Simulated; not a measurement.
Species: Pa51+. Configuration: [Kr] 4d3 5d1 (not the ground configuration).

Calculated with a radial shooting solver on a logarithmic mesh with Libxc functionals: Dirac Kohn-Sham, BLYP, spin-unpolarised, spherical densities, point nucleus; open shells fill j = l - 1/2 first.

Energy parts (eV):
| part | energy |
|---|---|
| total | -690524.30 |
| kinetic | 853886.61 |
| electron-nucleus | -1671781.58 |
| Hartree | 137198.99 |
| exchange-correlation | -9828.32 |

Orbitals (lengths in bohr, moments of r in powers of bohr; <r^-3> diverges for s and p1/2; r(90%) holds 90 % of the orbital's charge):
| orbital | occ. | eigenvalue (eV) | <r^4> | <r^-3> | <r> | r(90%) |
|---|---|---|---|---|---|---|
| 1s1/2 | 2 | -115471.0 | 2.070e-07 | - | 0.01386 | 0.0256 |
| 2s1/2 | 2 | -23642.68 | 0.00002818 | - | 0.05741 | 0.0907 |
| 2p1/2 | 2 | -22884.45 | 0.00001619 | - | 0.04657 | 0.0787 |
| 2p3/2 | 4 | -19252.92 | 0.00003000 | 34000 | 0.05664 | 0.0921 |
| 3s1/2 | 2 | -7853.409 | 0.0009554 | - | 0.1479 | 0.218 |
| 3p1/2 | 2 | -7518.708 | 0.0008084 | - | 0.1390 | 0.210 |
| 3p3/2 | 4 | -6661.506 | 0.001243 | 8666 | 0.1562 | 0.233 |
| 3d3/2 | 4 | -6144.728 | 0.0007754 | 1539 | 0.1346 | 0.208 |
| 3d5/2 | 6 | -5968.455 | 0.0008763 | 1194 | 0.1397 | 0.215 |
| 4s1/2 | 2 | -3611.247 | 0.01423 | - | 0.2993 | 0.425 |
| 4p1/2 | 2 | -3462.637 | 0.01382 | - | 0.2946 | 0.423 |
| 4p3/2 | 4 | -3182.758 | 0.01906 | 2933 | 0.3204 | 0.458 |
| 4d3/2 | 3 | -2956.489 | 0.01712 | 517.7 | 0.3072 | 0.448 |
| 4d5/2 | 0 | -2898.993 | 0.01860 | 396.0 | 0.3143 | 0.457 |
| 5d3/2 | 1 | -1756.368 | 0.1554 | 231.7 | 0.5451 | 0.769 |
| 5d5/2 | 0 | -1730.841 | 0.1653 | 176.7 | 0.5540 | 0.781 |

The highest occupied level is 5d3/2 at -1756.4 eV. The configuration is held as typed, so some empty levels lie below it. The density falls to 0.001 e/bohr^3 at r = 1.13 bohr.

Time and hardware: the run behind this took 0.17 s of wall time on one thread (processor not recorded).
